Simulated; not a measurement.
Results of a calculation; reference values are marked as such.
Md0.4+, configuration [Rn] 5f13 7s1.6 (fractional occupations, a model configuration). Level of theory: Dirac Kohn-Sham, PBE, spin-unpolarised, spherical densities, point nucleus; open shells fill j = l - 1/2 first (a radial shooting solver on a logarithmic mesh with Libxc functionals).

Unscreened Slater integrals over Kohn-Sham orbitals (cm^-1). Large and small components are both included.

integral,value
"F0(7s1/2,7s1/2)",54375
"F0(7s1/2,5f7/2)",69393
"G3(7s1/2,5f7/2)",3630.7
"F0(7s1/2,5f5/2)",69612
"G3(7s1/2,5f5/2)",3269.5
"F0(7s1/2,6p3/2)",67058
"G1(7s1/2,6p3/2)",8614.4
"F0(5f7/2,5f7/2)",181270
"F2(5f7/2,5f7/2)",88085
"F4(5f7/2,5f7/2)",57071
"F6(5f7/2,5f7/2)",41773
"F0(5f7/2,5f5/2)",184870
"F2(5f7/2,5f5/2)",90065
"F4(5f7/2,5f5/2)",58433
"G2(5f7/2,5f5/2)",89898
"G4(5f7/2,5f5/2)",58348
"G6(5f7/2,5f5/2)",42741
"F0(5f7/2,6p3/2)",136030
"F2(5f7/2,6p3/2)",56536
"G2(5f7/2,6p3/2)",35511
"G4(5f7/2,6p3/2)",26070
"F0(5f5/2,5f5/2)",188650
"F2(5f5/2,5f5/2)",92248
"F4(5f5/2,5f5/2)",59956
"F0(5f5/2,6p3/2)",137490
"F2(5f5/2,6p3/2)",55932
"G2(5f5/2,6p3/2)",33605
"G4(5f5/2,6p3/2)",24914
"F0(6p3/2,6p3/2)",118290
"F2(6p3/2,6p3/2)",64113

Run time: the run behind this took 0.25 s (wall time) on one thread (processor not recorded).
